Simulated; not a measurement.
Program: an electronic-structure code.

input.yaml

```yaml
crystal:
  periodic: [false, false, false]
  atoms:
    - { symbol: Al, position_ang: [-0.297112, -0.454746, 0.39474] }
    - { symbol: O, position_ang: [0.192153, -0.033639, 1.949583] }
    - { symbol: Si, position_ang: [-0.953442, 0.036405, 3.183519] }
    - { symbol: H, position_ang: [-1.605611, -1.237378, 3.420493] }
    - { symbol: H, position_ang: [-0.262434, 0.415543, 4.39566] }
    - { symbol: H, position_ang: [-1.990841, 1.019246, 2.934872] }
    - { symbol: "N", position_ang: [0.900193, -0.523025, -0.843981] }
    - { symbol: H, position_ang: [0.742001, -0.760654, -1.834133] }
    - { symbol: H, position_ang: [1.90019, -0.319953, -0.701265] }
    - { symbol: O, position_ang: [-1.928228, -0.787197, 0.1313] }
    - { symbol: Si, position_ang: [-2.481698, -1.221351, -1.396778] }
    - { symbol: H, position_ang: [-1.873388, -2.445272, -1.88481] }
    - { symbol: H, position_ang: [-3.909324, -1.432124, -1.313674] }
    - { symbol: H, position_ang: [-0.147112, -0.354746, 0.39474] }
basis:
  gaussian: { orbitals: STO-3G }
hamiltonian:
  xc: pbe0
md:
  timestep: 0.5
  n_steps: 25
  ensemble: nve
  temperature: 300.0
  initial_velocities: maxwell_boltzmann
  seed: 487818
  masses: [{ species: H, mass: 2.014 }]
```

Launched with:

```bash
$ dft run input.yaml --threads 1 --pin off --max-ram 2048MiB --backend cpu --events-out ev --progress --plain --runs-dir out
```

Q: What happens when this is run, and what is wrong with the input?

A: The last atom was typed 0.18 Å from the first. The program accepted the input, but its numbers aren't properties of this system. The run was cut off at its time limit.

```
md step     0: t =     0.00 fs  T =   300.0 K  F+E_penalty+E_count = -27284.44577399 eV  E_kin = 0.465336 eV  conserved = -27283.98043800 eV  (30 SCF iters)
md step     1: t =     0.50 fs  T = 1887382.5 K  F+E_penalty+E_count = -27707.38758824 eV  E_kin = 2927.556693 eV  conserved = -24779.83089484 eV  (49 SCF iters)
md step     2: t =     1.00 fs  T = 1884780.0 K  F+E_penalty+E_count = -27703.46145191 eV  E_kin = 2923.519938 eV  conserved = -24779.94151383 eV  (59 SCF iters)
md step     3: t =     1.50 fs  T = 1879560.0 K  F+E_penalty+E_count = -27695.49678478 eV  E_kin = 2915.423041 eV  conserved = -24780.07374427 eV  (42 SCF iters)
md step     4: t =     2.00 fs  T = 1871344.7 K  F+E_penalty+E_count = -27682.58475101 eV  E_kin = 2902.680186 eV  conserved = -24779.90456459 eV  (45 SCF iters)
md step     5: t =     2.50 fs  T = 1862699.9 K  F+E_penalty+E_count = -27668.45075320 eV  E_kin = 2889.271002 eV  conserved = -24779.17975075 eV  (47 SCF iters)
md step     6: t =     3.00 fs  T = 1859221.2 K  F+E_penalty+E_count = -27662.74467413 eV  E_kin = 2883.875240 eV  conserved = -24778.86943424 eV  (41 SCF iters)
md step     7: t =     3.50 fs  T = 1863095.6 K  F+E_penalty+E_count = -27669.36060058 eV  E_kin = 2889.884872 eV  conserved = -24779.47572875 eV  (41 SCF iters)
md step     8: t =     4.00 fs  T = 1869997.5 K  F+E_penalty+E_count = -27680.59561180 eV  E_kin = 2900.590504 eV  conserved = -24780.00510792 eV  (49 SCF iters)
md step     9: t =     4.50 fs  T = 1875211.9 K  F+E_penalty+E_count = -27688.69172215 eV  E_kin = 2908.678624 eV  conserved = -24780.01309786 eV  (126 SCF iters)
md step    10: t =     5.00 fs  T = 1877726.6 K  F+E_penalty+E_count = -27692.41796453 eV  E_kin = 2912.579306 eV  conserved = -24779.83865870 eV  (59 SCF iters)
md step    11: t =     5.50 fs  T = 1878484.5 K  F+E_penalty+E_count = -27693.45242208 eV  E_kin = 2913.754895 eV  conserved = -24779.69752734 eV  (364 SCF iters)
md step    12: t =     6.00 fs  T = 1878512.9 K  F+E_penalty+E_count = -27693.43480204 eV  E_kin = 2913.798843 eV  conserved = -24779.63595909 eV  (112 SCF iters)
md step    13: t =     6.50 fs  T = 1878335.9 K  F+E_penalty+E_count = -27693.14149916 eV  E_kin = 2913.524392 eV  conserved = -24779.61710712 eV  (90 SCF iters)
md step    14: t =     7.00 fs  T = 1878123.6 K  F+E_penalty+E_count = -27692.80340630 eV  E_kin = 2913.195104 eV  conserved = -24779.60830232 eV  (76 SCF iters)
md step    15: t =     7.50 fs  T = 1877942.3 K  F+E_penalty+E_count = -27692.52360646 eV  E_kin = 2912.913798 eV  conserved = -24779.60980846 eV  (74 SCF iters)
Error: SIGTERM received: run cancelled behind 301 evaluations of the mean field
```

The PBE0/STO-3G dynamics run behind this (14 atoms in its input) was stopped at its time limit after 90 s of wall time on one thread of Arm Neoverse V1, with a peak memory of 0.14 GiB. The host was shared, and the program was a development build.
